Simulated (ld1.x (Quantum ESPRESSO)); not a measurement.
## Building the RRKJ potential for gadolinium (Gd) (LDA (PZ), scalar-relativistic).

The input file (ld1.x (Quantum ESPRESSO) 7.5):

```
&input
   title='Gd', zed=64., rel=1, dft='PZ', iswitch=3,
   config='[Xe] 4f7 5d1 6s2 6p0',
   nld=4, rlderiv=2.40, eminld=-13.0, emaxld=5.0, deld=0.04
 /
 &inputp
   pseudotype=2, tm=.false., rho0=0.01, lloc=2,
   nlcc=.true., new_core_ps=.true.,
   file_pseudopw='Gd.UPF', file_wfcaegen='ae.wfc', file_wfcncgen='nc.wfc', file_beta='beta', file_chi='chi'
 /
4
5S  1  0   2.00   0.00  2.20  2.20  0.0
5P  2  1   6.00   0.00  1.75  1.75  0.0
4F  4  3   7.00   0.00  0.85  0.85  0.0
4D  3  2  10.00   0.00  0.65  0.65  0.0
 &test
   configts(1)='4d10 4f7 5s2 5p6 5d1 6s2 6p0'
 /
```

Command:

```bash
ld1.x < Gd.in > Gd.out
```

Output (shortened: banner, matrices, multipoles, cross overlaps and the repeated all-electron block are left out):

```
[... start of the log left out ...]
      Generating local pot.: lloc=2, matching radius rcloc =   0.6500

      Computing core charge for nlcc:

       r > 0.37 : true rho core
      Core charge pseudized with two Bessel functions
      Integrated core pseudo-charge :  27.14

      Wfc   5S  rcut= 2.206  Estimated cut-off energy=       11.44 Ry
      Using 4 Bessel functions for this wfc, rho(0) = 0.010
      This function has    0 nodes for 0 < r <    2.206

      Wfc   5P  rcut= 1.761  Estimated cut-off energy=       57.59 Ry
      This function has    0 nodes for 0 < r <    1.761

      Wfc   4F  rcut= 0.853  Estimated cut-off energy=      404.41 Ry
      This function has    0 nodes for 0 < r <    0.853

       Warning: n=2, l=0 expected 1 nodes, found 2
       Setting wfc to zero for this iteration
       (This warning will only be printed once per wavefunction)

     ------------------- End of pseudopotential generation -------------------

     Computing logarithmic derivative in   2.39261
     Message from routine compute phi:
     negative determinant

      ld=  -0.189969 f2ae  0.088819 faenor  0.574306

 %%%%%%%%%%%%%%%%%%%%%%%%%%%%%%%%%%%%%%%%%%%%%%%%%%%%%%%%%%%%%%%%%%%%%%%%%%%%%%
     Error in routine run_pseudo (1):
     Errors in PS-KS equation
 %%%%%%%%%%%%%%%%%%%%%%%%%%%%%%%%%%%%%%%%%%%%%%%%%%%%%%%%%%%%%%%%%%%%%%%%%%%%%%

     stopping ...
```

The run stopped because the pseudo-atom solver did not find the valence states with the expected number of nodes, which is the usual sign of a ghost state.

The run took about 1.1 s on one core of a shared server CPU.
